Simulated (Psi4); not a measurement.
C2H5S, doublet, at a GFN2-xTB geometry; CISD/STO-3G in Psi4 1.11.

Input for Psi4:
```
memory 2 GB

molecule {
0 2
C     1.61539525    0.63943463   -0.03512315
C     0.21878868    0.89346518    0.00021965
S    -0.81137019   -0.79030408    0.02102048
H    -1.99136572   -0.17871072   -0.04841009
H    -0.12927624    1.36835515    0.91318129
H    -0.17336809    1.36397293   -0.89715921
H     2.16151512    0.45934979    0.87196639
H     2.10931445    0.43449933   -0.96648507
}

set {
  basis sto-3g
  reference uhf
}

energy('cisd')
print_variables()
```

What the program printed (banner, timings and long lists left out):

```
Traceback (most recent call last):
  File "psi4", line 375, in <module>
  File "<string>", line 29, in <module>
  File "site-packages/psi4/driver/driver.py", line 461, in energy
  File "site-packages/psi4/driver/task_planner.py", line 255, in task_planner
  File "site-packages/psi4/driver/driver_util.py", line 222, in negotiate_derivative_type
  File "site-packages/psi4/driver/driver_util.py", line 355, in highest_analytic_derivative_available

psi4.driver.p4util.exceptions.MissingMethodError: Method=cisd is not available for any derivative level under conditions CI_TYPE=CONV, REFERENCE=UHF, FREEZE_CORE=FALSE, QC_MODULE=(auto). See https://psicode.org/psi4manual/master/introduction.html#ss-cisd. Or did you mean? ccd ccsd cisdt cisdtq qcisd lccsd ci2 ci3 ci4 ci5 ci6 ci7 ci8 ci9 ci10 ci11 ci12 ci13 ci14 ci15 ci16 ci17 ci18 ci19 ci20 ci21 ci22 ci23 ci24 ci25 ci26 ci27 ci28 ci29 ci30 ci31 ci32 ci33 ci34 ci35 ci36 ci37 ci38 ci39 ci40 ci41 ci42 ci43 ci44 ci45 ci46 ci47 ci48 ci49 ci50 ci51 ci52 ci53 ci54 ci55 ci56 ci57 ci58 ci59 ci60 ci61 ci62 ci63 ci64 ci65 ci66 ci67 ci68 ci69 ci70 ci71 ci72 ci73 ci74 ci75 ci76 ci77 ci78 ci79 ci80 ci81 ci82 ci83 ci84 ci85 ci86 ci87 ci88 ci89 ci90 ci91 ci92 ci93 ci94 ci95 ci96 ci97 ci98

Printing out the relevant lines from the Psithon --> Python processed input file:
    H     2.10931445    0.43449933   -0.96648507
    """)
    core.IO.set_default_namespace("")
    core.set_global_option("BASIS", "sto-3g")
    core.set_global_option("REFERENCE", "uhf")
--> energy('cisd')
    print_variables()

!----------------------------------------------------------------------------------!
!                                                                                  !
!  Method=cisd is not available for any derivative level under conditions          !
!     CI_TYPE=CONV, REFERENCE=UHF, FREEZE_CORE=FALSE, QC_MODULE=(auto). See        !
!     https://psicode.org/psi4manual/master/introduction.html#ss-cisd. Or did you  !
!     mean? ccd ccsd cisdt cisdtq qcisd lccsd ci2 ci3 ci4 ci5 ci6 ci7 ci8 ci9 ci10 !
!     ci11 ci12 ci13 ci14 ci15 ci16 ci17 ci18 ci19 ci20 ci21 ci22 ci23 ci24 ci25   !
!     ci26 ci27 ci28 ci29 ci30 ci31 ci32 ci33 ci34 ci35 ci36 ci37 ci38 ci39 ci40   !
!     ci41 ci42 ci43 ci44 ci45 ci46 ci47 ci48 ci49 ci50 ci51 ci52 ci53 ci54 ci55   !
!     ci56 ci57 ci58 ci59 ci60 ci61 ci62 ci63 ci64 ci65 ci66 ci67 ci68 ci69 ci70   !
!     ci71 ci72 ci73 ci74 ci75 ci76 ci77 ci78 ci79 ci80 ci81 ci82 ci83 ci84 ci85   !
!     ci86 ci87 ci88 ci89 ci90 ci91 ci92 ci93 ci94 ci95 ci96 ci97 ci98             !
!                                                                                  !
!----------------------------------------------------------------------------------!
```

The program refused the input.
